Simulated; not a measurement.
Reactions of C2H7BO (`BCOC`).

Isolated molecules relaxed with PBE0-D4/def2-TZVP; ΔE leaves out vibrations. CCSD(T)/CBS is the MP2 limit (def2-TZVPP, def2-QZVPP) plus CCSD(T) − MP2 in def2-TZVPP, frozen cores. This one scheme is used for every species, atoms too. DFT in def2-TZVPP. B3LYP here is the variant with VWN-RPA as its local correlation; programs differ in this. No spin–orbit coupling; open shells (•) take unrestricted orbitals. Spin–orbit coupling would lower the free atoms: a little for B, C, O. Each species was taken in one conformer, which may not be the lowest.

```
                                                reaction  B3LYP-D4 (eV)  MP2/CBS(def2) (eV)
                          `BCOC` → `[BH2]`• + `[CH2]OC`•           4.27                4.57
                           `BCOC` + `BN` → `BNCOC` + BH₃           0.56                0.53
          `BCOC` + `N=CCl` → `B/N=C\Cl` + dimethyl ether          -1.35               -1.25
              `BCOC` + `C[SiH2]N` → `BCN[SiH2]C` + CH₃OH           0.02               -0.03
`BCOC` + `FC([SiH3])S` → `BSC(F)[SiH3]` + dimethyl ether          -0.97               -1.01
                                       `BCOC` → `CB(C)O`          -3.40               -3.61
  `BCOC` + `C1N[SiH2]1` → `BN1C[SiH2]1` + dimethyl ether          -1.53               -1.51
           `BCOC` + `B[SiH](O)F` → `B[SiH](B)F` + `COCO`           1.76                1.94
                `BCOC` + `BCl` → `BBCl` + dimethyl ether           0.11                0.17
                          `BCOC` → B• + 2 C• + 7 H• + O•          42.15               42.40
```

Question: Give the CCSD(T)/CBS values in the same order. (Best estimate.)

Answer: Computed: 4.44, 0.53, -1.20, 0.00, -0.98, -3.51, -1.47, 1.80, 0.13, 41.91 eV.

Largest T1 diagnostic: 0.016, for `[CH2]OC`•.

Wall-clock times of runs on species here (3 to 15 atoms): PBE0-D4/def2-TZVPP single point (22 runs), 0.45 to 19 s each on 2 to 4 threads; CCSD(T)/def2-QZVPP single point (6 runs), 4.6 to 87 s each on 2 threads, plus one NVIDIA H100 GPU for one of the runs; MP2/def2-QZVPP single point (15 runs), 6 s to 1.7 min each on 2 to 4 threads; PBE0-D4/def2-TZVP vibrational analysis (19 runs), 1.7 s to 7 min each on 2 to 4 threads. They ran on various AMD EPYC, Arm Neoverse and Intel Xeon processors (where recorded). Some hosts and some GPUs were shared with other jobs. The program was a development build.
